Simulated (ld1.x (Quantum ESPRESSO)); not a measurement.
How hard is this Hg TM potential?

ld1.x (Quantum ESPRESSO) 7.5 input, shortened:

```
&input
   title='Hg', zed=80., rel=1, dft='PBE', iswitch=3,
   config='[Xe] 4f14 5d10 5f-2 6s1.5 6p0'
 /
 &inputp
   pseudotype=2, tm=.true., lloc=1,
   nlcc=.false.
 /
4
5S  1  0   2.00   0.00  1.25  1.25  0.0
5D  3  2  10.00   0.00  2.25  2.25  0.0
5F  4  3  -2.00   0.05  1.85  1.85  0.0
5P  2  1   6.00   0.00  1.15  1.15  0.0
 &test
   configts(1)='5s2 5p6 5d10 6s1.5 6p0'
 /
```

Occupied shells without a wave of their own: 6s. They enter only through the test configuration that unscreens the potential.

The pseudo-atom Hamiltonian at the reference potential is diagonalised in spherical Bessel functions j_l(qr) that vanish at 20 bohr, with q² up to the cutoff. All-electron valence levels (Ry): 5s -9.0086, 6s -0.7831, 5d -1.0447, 5p -5.2125, 6p -0.2998.

Task: How do the lowest levels (Ry) of each channel move with the cutoff, and are there ghosts?

Result:

```
cutoff (Ry)     s #1     s #2     s #3     d #1     d #2    f #1    f #2     p #1     p #2  Σ f·Δε (mRy)
          8  -8.1439  -0.6761  -0.1006  -0.2174  -0.0111  0.0371  0.1475  -3.3890  -0.1952       21194.4
         18  -8.3545  -0.7782  -0.1140  -0.8085  -0.0272  0.0371  0.1475  -4.9276  -0.2815        5476.7
         30  -8.7144  -0.7967  -0.1158  -1.0214  -0.0297  0.0371  0.1474  -5.0125  -0.2923        2091.4
         50  -8.9701  -0.8377  -0.1204  -1.0445  -0.0300  0.0371  0.1474  -5.1382  -0.2974         532.6
         80  -8.9856  -0.8405  -0.1207  -1.0447  -0.0300  0.0371  0.1474  -5.2053  -0.3020          93.7
        120  -9.0071  -0.8424  -0.1210  -1.0447  -0.0300  0.0371  0.1474  -5.2093  -0.3022          23.5
        180  -9.0084  -0.8426  -0.1210  -1.0447  -0.0300  0.0371  0.1474  -5.2124  -0.3024           1.9
        300  -9.0087  -0.8427  -0.1210  -1.0447  -0.0300  0.0371  0.1474  -5.2126  -0.3024           0.1
        400  -9.0087  -0.8427  -0.1210  -1.0447  -0.0300  0.0371  0.1474  -5.2127  -0.3024           0.0
```

Result: no extra level below or beside the all-electron valence levels (s, d, f, p tested); 10 mRy is reached at 140 Ry and 1 mRy at 230 Ry.

The potential misses its own reference levels by up to 0.8 eV. Its largest configuration-test error is -1604 meV.

Cost: the calculation behind this took 2.5 s (wall time) on one thread (processor not recorded).
